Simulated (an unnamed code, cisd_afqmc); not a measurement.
System: YCl2, charge 1, singlet. YCl2+ (SMILES [Cl][Y+][Cl]).
B3LYP-D3(BJ)/def2-TZVP minimum from the unnamed code:
```xyz
3

Y      0.4347     0.0067     0.4359
Cl     0.8597     0.3218    -1.8597
Cl    -1.8569    -0.3371     0.8597
```
Charge +1, spin multiplicity 1.

Total energies in def2-SVP, 16 correlated electrons, 14 frozen orbitals. UHF or UKS for unpaired electrons; spin-orbit terms are left out. Cores are frozen in correlated methods (noble-gas shells, and filled d and f shells in the p block). Past Kr the def2 sets carry scalar-relativistic core potentials. The Monte Carlo rows (phaseless AFQMC, CISD trial, step 0.005/hartree) carry one-sigma bars that omit the constraint's bias. Outlying blocks are dropped, and bars are widened where a walk drifts. Over all cases where full CI ran beside it in this data, AFQMC minus full CI had a median of +0.1 mEh and passed +0.4 mEh in a tenth of the cases. The spin of Cl2Y+ ([Cl][Y+][Cl], singlet) was assumed, and the state is the lowest solution found for it.

| method | program | energy (Eh) | minus CCSDT(Q) (mEh) |
|---|---|---|---|
| HF | unnamed code | -956.53131 | 338.45 |
| MP2 | unnamed code | -956.83746 | 32.29 |
| CCSD | unnamed code | -956.85900 | 10.75 |
| CCSD(T) | unnamed code | -956.86848 | 1.27 |
| CCSDT(Q) | unnamed code | -956.86975 | 0.00 |
| AFQMC/CISD | cisd_afqmc | -956.8693 ± 0.0004 | 0.4 ± 0.4 |

Rough core times of the unnamed code's runs on a shared machine: CCSD(T) under 20 s, CCSDT(Q) 80 s.
